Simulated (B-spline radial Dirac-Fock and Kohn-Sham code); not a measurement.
**Core and valence levels of Po⁷⁺**

System: polonium as Po⁷⁺, configuration [Xe] 4f14 5d9; nuclear rms radius 5.5628 fm (A = 209).

Level of theory: ΔSCF Dirac-Fock with Breit, self-energy and vacuum polarisation, finite nucleus, configuration average; a B-spline atomic structure program. The model has no electron correlation. Energies are counted from the vacuum level. Subshells whose hole state is unreliable or did not converge are left out.

All terms are in eV, carry their sign (relaxation lowers the binding energy) and add up to the binding energy; ⟨r⟩ is the mean radius of the orbital in the initial state.

| subshell | −ε (Koopmans) | relaxation | Breit | self-energy | vacuum polarisation | binding energy | ⟨r⟩ (bohr) |
| --- | --- | --- | --- | --- | --- | --- | --- |
| K | 93829.7 | -93.76 | -350.60 | -238.40 | 52.55 | 93199.5 | 0.016 |
| L1 | 17163.8 | -55.05 | -41.47 | -36.76 | 7.70 | 17038.3 | 0.065 |
| L2 | 16472.2 | -60.23 | -68.63 | -1.76 | 0.62 | 16342.2 | 0.053 |
| L3 | 14012.2 | -55.69 | -39.05 | -3.16 | -0.25 | 13914.0 | 0.062 |
| M1 | 4309.0 | -29.64 | -7.85 | -8.59 | 1.77 | 4264.7 | 0.168 |
| M2 | 3997.9 | -30.98 | -13.39 | -0.62 | 0.16 | 3953.0 | 0.159 |
| M3 | 3438.4 | -28.49 | -7.04 | -0.82 | -0.07 | 3402.0 | 0.175 |
| M4 | 2936.0 | -31.79 | -5.86 | 0.57 | -0.08 | 2898.8 | 0.152 |
| N1 | 1112.6 | -11.41 | -1.67 | -2.20 | 0.46 | 1097.8 | 0.370 |
| N2 | 975.8 | -11.42 | -2.94 | -0.12 | 0.04 | 961.3 | 0.371 |
| N3 | 835.1 | -10.06 | -1.32 | -0.17 | -0.02 | 823.6 | 0.404 |
| N4 | 612.8 | -10.04 | -0.86 | 0.15 | -0.02 | 602.0 | 0.407 |
| N6 | 295.4 | -9.86 | 0.11 | 0.12 | -0.01 | 285.8 | 0.424 |
| N7 | 289.3 | -9.64 | 0.30 | 0.09 | -0.01 | 280.0 | 0.430 |
| O1 | 285.9 | -2.33 | -0.32 | -0.48 | 0.10 | 282.9 | 0.815 |
| O2 | 235.3 | -2.10 | -0.53 | -0.02 | 0.01 | 232.6 | 0.860 |
| O3 | 206.8 | -1.67 | -0.20 | -0.03 | -0.01 | 204.9 | 0.936 |
| O4,5 | 129.4 | -1.13 | -0.03 | 0.02 | 0.00 | 128.2 | 1.119 |

For the deepest level, K (1s), the Breit terms make up -0.376 % of the binding energy, QED -0.199 % and orbital relaxation -0.101 %.

Going to the tabulated ground configuration of the next ion removes an electron from O4,5 (5d), computed at 128.2 eV. NIST lists 125 ± 2.1 eV as the ionisation energy of this species (theoretical), -3.23 eV from the computed value. Where a p, d or f shell is open in either ion the computed value averages over both j values and all terms, while the table refers to the lowest levels; that difference holds spin-orbit splitting (largest in heavy or highly charged ions), term energies where several electrons share open shells, and correlation, and it can reach 10 % or more.
